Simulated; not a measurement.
Results of a calculation; reference values are marked as such.
Q: Ionisation of the polonium ion Po29+, [Kr] 4d10 4f9, to Po30+, [Kr] 4d10 4f8, under several functionals. Scalar-relativistic Kohn-Sham, spin-unpolarised, spherical densities, finite nucleus; a radial shooting solver on a logarithmic mesh with Libxc functionals. Known Delta-SCF values: SOGGA 1057.7 eV; PBEsol 1057.9 eV; exchange-only PBE 1055.8 eV. What does exchange-only r2SCAN give, and what is its highest occupied eigenvalue?

A: 1056.2 eV by Delta-SCF; the 4f eigenvalue is -1028.0 eV. NIST: 1060 eV (theoretical).

Beside tabulated values, note that spin-unpolarised runs miss the spin-polarisation part of the exchange energy of open shells, and scalar-relativistic runs lack spin-orbit coupling.

Cost: 16 timed runs behind this took 0.11 to 0.15 s of wall time each (median 0.14 s), on one thread (processor not recorded).
